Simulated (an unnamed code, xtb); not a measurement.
## FGeH3Sn: which of two structures lies lower

Structure I is `[F][GeH2][SnH]`, a singlet and structure II is a singlet given by its coordinates. Both are isolated molecules in the gas phase, relaxed with B3LYP-D3(BJ)/def2-SVP; the shapes shown needn't be the lowest conformers.

I (Å):

```
atom    x (Å)    y (Å)    z (Å)
   F  -0.7906   1.1388  -0.0452
  Ge   0.2419   1.2453  -1.4772
  Sn  -0.9117   2.8780  -3.3091
   H   0.4232  -0.2302  -1.9352
   H   1.6129   1.7373  -0.9311
   H   0.5203   2.5335  -4.3341
```

II (Å):

```
atom    x (Å)    y (Å)    z (Å)
   F   2.3132   1.4834   0.0929
  Ge  -1.4771   0.7922   0.1093
  Sn   1.2825  -0.0564  -0.5752
   H  -1.5168  -0.6537  -0.6064
   H  -0.3063   1.2272  -1.0416
   H  -0.1163   0.2324   0.9575
```

Close contacts (Å): F1–Sn3 1.97, Ge2–Sn3 2.97, Ge2–H4 1.61, Ge2–H5 1.70, Ge2–H6 1.70, Sn3–H5 2.10, Sn3–H6 2.10.

Energies in hartree; the thermal terms are from B3LYP-D3(BJ)/def2-SVP harmonic frequencies (ideal gas, rigid rotor, one conformer each, 200 K, 1 atm) and include the zero-point energy:

```
                                I            II
E, CCSD(T)/def2-TZVP  −2390.805790  −2390.804215
   zero-point energy      0.022668      0.022469
        H(200 K) − E      0.026634      0.026164
        G(200 K) − E      0.003042      0.002923
```

Question: Work out ΔE, ΔE₀, ΔH and ΔG for I → II in kJ/mol (1 Eh = 2625.50 kJ/mol) and the equilibrium ratio [II]/[I].

Answer: 1. ΔE = −2390.804215 − (−2390.805790) = +0.001575 Eh = +4.14 kJ/mol.
2. ΔE₀ = ΔE + ΔZPE = +0.001575 + (−0.000199) Eh = +3.61 kJ/mol.
3. ΔH = ΔE + (−0.000470) Eh = +2.90 kJ/mol.
4. ΔG = ΔE + (−0.000119) Eh = +3.82 kJ/mol, so ΔS = (ΔH − ΔG)/T = −4.6 J/(mol K).
5. kT = 0.6334 mEh, so K = [II]/[I] = exp(−ΔG/kT) = exp(−2.30) ≈ 0.1.

Structure I is favoured at this temperature. An error of 4 kJ/mol in ΔG would change K by a factor of 11. Mirror images and further conformers aren't counted.

Other levels gave ΔE = −9.6 (B3LYP-D3(BJ)/def2-SVP); +43.6 (HF/def2-TZVP); +3.2 (MP2/def2-TZVP) kJ/mol. The correlated steps freeze 14 core orbitals; the filled d shell of Ge and Sn is correlated, in a basis made for valence electrons. Atoms past krypton carry core potentials in the def2 sets, without spin–orbit terms. Programs: unnamed code.

Hardware: 12 runs behind this (inputs of 6 atoms), each on one thread of Intel Xeon 6975P-C (Granite Rapids). The unnamed code was a development build.
